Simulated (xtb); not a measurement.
xtb input (GFN2-xTB):

```bash
xtb mol.xyz --gfn 2 --ohess tight --chrg 0 --uhf 1
```
mol.xyz:
```
19

C      0.28678203     0.29117977     1.51704588
C      0.03736165     1.50715426     0.63458222
N     -0.03806181     0.98892062    -0.80194428
C     -1.27354623     0.19248439    -0.87565533
C     -1.28854259    -0.87926039     0.19995915
N      0.00308369    -0.94137488     0.84482362
C      1.02107660    -1.14562078    -0.12587400
C      1.07027932     0.05189536    -1.09829673
H      1.23238258     0.23088021     2.14823565
H     -0.85202349     2.05207967     0.82478894
H      0.89680164     2.22177233     0.69487509
H     -2.15074627     0.87462004    -0.82648816
H     -1.27736391    -0.19741758    -1.92912409
H     -1.99800063    -0.69263357     0.98605245
H     -1.51039172    -1.88249109    -0.17748286
H      2.01136234    -1.33049478     0.33959244
H      0.80061918    -2.05166523    -0.71374042
H      1.05962008    -0.21932120    -2.14518290
H      2.02316040     0.62088451    -0.91842273
```

Output:

```
           -------------------------------------------------
          |                Calculation Setup                |
           -------------------------------------------------

           -------------------------------------------------
          |                 G F N 2 - x T B                 |
           -------------------------------------------------

        Reference                      10.1021/acs.jctc.8b01176
      * Hamiltonian:
        H0-scaling (s, p, d)           1.850000    2.230000    2.230000
        zeta-weighting                 0.500000
      * Dispersion:
        s8                             2.700000
        a1                             0.520000
        a2                             5.000000
        s9                             5.000000
      * Repulsion:
        kExp                           1.500000    1.000000
        rExp                           1.000000
      * Coulomb:
        alpha                          2.000000
        third order                    shell-resolved
        anisotropic                    true
        a3                             3.000000
        a5                             4.000000
        cn-shift                       1.200000
        cn-exp                         4.000000
        max-rad                        5.000000

          ...................................................
          :                      SETUP                      :
          :.................................................:
          :  # basis functions                  43          :
          :  # atomic orbitals                  43          :
          :  # shells                           27          :
          :  # electrons                        45          :
          :  max. iterations                   250          :
          :  Hamiltonian                  GFN2-xTB          :
          :  restarted?                      false          :
          :  GBSA solvation                  false          :
          :  PC potential                    false          :
          :  electronic temp.          300.0000000     K    :
          :  accuracy                    1.0000000          :
          :  -> integral cutoff          0.2500000E+02      :
          :  -> integral neglect         0.1000000E-07      :
          :  -> SCF convergence          0.1000000E-05 Eh   :
          :  -> wf. convergence          0.1000000E-03 e    :
          :  Broyden damping             0.4000000          :
          :  net charge                          0          :
          :  unpaired electrons                  1          :
          ...................................................

 iter      E             dE          RMSdq      gap      omega  full diag
   1    -24.4490704 -0.244491E+02  0.262E+00    7.97       0.0  T
   2    -24.4867311 -0.376608E-01  0.197E+00    7.11       1.0  T
   3    -24.4950869 -0.835579E-02  0.106E+00    7.72       1.0  T
   4    -24.4961472 -0.106028E-02  0.319E-01    7.37       1.0  T
   5    -24.4969097 -0.762535E-03  0.526E-02    7.50       1.0  T
   6    -24.4969149 -0.517736E-05  0.275E-02    7.48       1.0  T
[...]
           -------------------------------------------------
          |               Frequency Printout                |
           -------------------------------------------------
 projected vibrational frequencies (cm⁻¹)
eigval :       -0.00    -0.00    -0.00    -0.00     0.00     0.00
eigval :      162.99   346.66   351.19   422.70   434.66   548.13
eigval :      574.11   600.70   681.28   798.45   841.26   862.41
eigval :      876.44   928.35   946.79   960.70   982.75  1011.96
eigval :     1026.00  1048.16  1065.40  1111.76  1113.04  1151.10
eigval :     1166.04  1191.60  1238.74  1257.84  1265.31  1273.57
eigval :     1277.63  1287.04  1294.17  1302.35  1309.46  1464.24
eigval :     1468.34  1479.05  1480.97  1498.21  2900.86  2942.15
eigval :     2946.57  2959.17  2966.90  2970.97  2975.55  2978.90
eigval :     2985.04  2994.97  3039.34
 reduced masses (amu)
   1: 10.07   2: 10.64   3: 10.89   4:  9.76   5: 11.42   6: 11.10   7:  6.20   8:  6.42
   9:  6.73  10:  8.11  11:  8.41  12:  9.47  13:  9.83  14: 12.64  15:  5.45  16:  9.35
  17:  5.53  18:  5.08  19:  9.14  20:  8.09  21:  9.98  22:  8.65  23:  9.31  24:  7.74
  25:  8.27  26:  8.90  27:  8.51  28:  5.73  29:  4.74  30:  6.66  31:  5.51  32:  3.19
  33:  4.15  34:  3.43  35:  5.29  36:  4.96  37:  4.73  38:  4.08  39:  5.46  40:  4.65
  41:  6.75  42:  1.88  43:  1.83  44:  1.91  45:  1.89  46:  1.91  47:  1.87  48:  1.57
  49:  1.82  50:  1.87  51:  1.89  52:  1.77  53:  1.60  54:  1.54  55:  1.67  56:  1.69
  57:  1.79
 IR intensities (km·mol⁻¹)
   1:  0.33   2:  0.10   3:  0.15   4:  0.16   5:  0.03   6:  0.12   7:  1.26   8:  0.34
   9:  5.36  10:  0.02  11:  1.94  12:  2.84  13:  0.26  14: 19.82  15: 58.40  16: 75.44
  17: 28.40  18:  1.98  19:  7.11  20:  3.36  21:  1.92  22:  8.44  23:  7.69  24:  1.64
  25:  0.89  26:  5.67  27: 11.78  28:  7.71  29:  0.67  30:  2.37  31:  2.84  32:  1.67
  33:  3.15  34:  2.67  35:  4.68  36:  5.93  37:  3.53  38:  6.42  39:  1.35  40: 15.63
  41: 31.12  42:  0.27  43:  0.72  44:  1.24  45:  0.76  46:  0.07  47: 40.30  48: 42.91
  49: 15.13  50: 21.76  51: 10.79  52: 80.63  53: 14.44  54: 66.13  55: 74.42  56: 57.98
  57: 97.60
 Raman intensities (Ä⁴*amu⁻¹)
   1:  0.00   2:  0.00   3:  0.00   4:  0.00   5:  0.00   6:  0.00   7:  0.00   8:  0.00
Molecule has no symmetry elements
It seems to be the C1 point group
   9:  0.00  10:  0.00  11:  0.00  12:  0.00  13:  0.00  14:  0.00  15:  0.00  16:  0.00
  17:  0.00  18:  0.00  19:  0.00  20:  0.00  21:  0.00  22:  0.00  23:  0.00  24:  0.00
  25:  0.00  26:  0.00  27:  0.00  28:  0.00  29:  0.00  30:  0.00  31:  0.00  32:  0.00
  33:  0.00  34:  0.00  35:  0.00  36:  0.00  37:  0.00  38:  0.00  39:  0.00  40:  0.00
  41:  0.00  42:  0.00  43:  0.00  44:  0.00  45:  0.00  46:  0.00  47:  0.00  48:  0.00
  49:  0.00  50:  0.00  51:  0.00  52:  0.00  53:  0.00  54:  0.00  55:  0.00  56:  0.00
  57:  0.00
 output can be read by thermo (or use thermo option).
 writing <g98.out> molden fake output.
 recommended (thermochemical) frequency scaling factor: 1.0
           -------------------------------------------------
          |             Thermodynamic Functions             |
           -------------------------------------------------

c1  symmetry found (for desy threshold:  0.10E+00) used in thermo

          ...................................................
          :                      SETUP                      :
          :.................................................:
          :  # frequencies                          51      :
          :  # imaginary freq.                       0      :
          :  linear?                             false      :
          :  only rotor calc.                    false      :
          :  symmetry                               c1      :
          :  rotational number                       1      :
          :  scaling factor                  1.0000000      :
          :  rotor cutoff                   50.0000000 cm⁻¹ :
          :  imag. cutoff                  -20.0000000 cm⁻¹ :
          :.................................................:

    mode    ω/cm⁻¹     T·S(HO)/kcal·mol⁻¹    T·S(FR)/kcal·mol⁻¹   T·S(vib)
   ------------------------------------------------------------------------
       1    162.99    -0.74977 ( 99.12%)    -0.70632 (  0.88%)    -0.74939
   ------------------------------------------------------------------------

   temp. (K)  partition function   enthalpy   heat capacity  entropy
                                   cal/mol     cal/K/mol   cal/K/mol   J/K/mol
 298.15  VIB   5.48                 2114.337     20.432     10.472
         ROT  0.197E+06              888.752      2.981     27.211
         INT  0.108E+07             3003.089     23.413     37.683
         TR   0.113E+28             1481.254      4.968     40.015
         TOT                        4484.3430    28.3811    77.6986   325.0909

       T/K    H(0)-H(T)+PV         H(T)/Eh          T*S/Eh         G(T)/Eh
   ------------------------------------------------------------------------
    298.15    0.714626E-02    0.172910E+00    0.369171E-01    0.135993E+00
   ------------------------------------------------------------------------

         :::::::::::::::::::::::::::::::::::::::::::::::::::::
         ::                  THERMODYNAMIC                  ::
         :::::::::::::::::::::::::::::::::::::::::::::::::::::
         :: total free energy         -24.099868673830 Eh   ::
         ::.................................................::
         :: total energy              -24.235861790148 Eh   ::
         :: zero point energy           0.165763973391 Eh   ::
         :: G(RRHO) w/o ZPVE           -0.029770857074 Eh   ::
         :: G(RRHO) contrib.            0.135993116318 Eh   ::
         :::::::::::::::::::::::::::::::::::::::::::::::::::::

optimized geometry written to: xtbopt.xyz

           -------------------------------------------------
          | TOTAL ENERGY              -24.235861790148 Eh   |
          | TOTAL ENTHALPY            -24.062951561374 Eh   |
          | TOTAL FREE ENERGY         -24.099868673830 Eh   |
          | GRADIENT NORM               0.000137501594 Eh/α |
          | HOMO-LUMO GAP               8.136801144053 eV   |
           -------------------------------------------------

------------------------------------------------------------------------
Note: The following floating-point exceptions are signalling: IEEE_UNDERFLOW_FLAG IEEE_DENORMAL
normal termination of xtb
------------------------------------------------------------------------
 total:
 SCF:
 ANC optimizer:
 analytical hessian:
```
